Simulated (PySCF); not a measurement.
Calculation: PySCF with PBE-D3(BJ)/def2-TZVP // BP86-D3(BJ)/def2-SVP. All species are isolated molecules in the gas phase. One relaxed conformer stands for a flexible species; it need not be the lowest. 

Reference species: [Nb(=O)(OCH3)3] (neutral, multiplicity 1).

```
Property                Value
-------------------  --------
HOMO                 -6.58 eV
coordination number         4
HOMO–LUMO gap         5.19 eV
```

After one change: the HOMO rises by 0.16 eV; the coordination number is nearly the same; the HOMO–LUMO gap decreases by 1.51 eV.

Task: What was changed between the two runs? The new species is one of these.
(A) [Cr(=O)2(OCH3)2]
(B) [Ti(OCH3)4]
(C) [W(=O)2(OCH3)2]
(D) [V(=O)(OCH3)3]

Result: D, [V(=O)(OCH3)3]
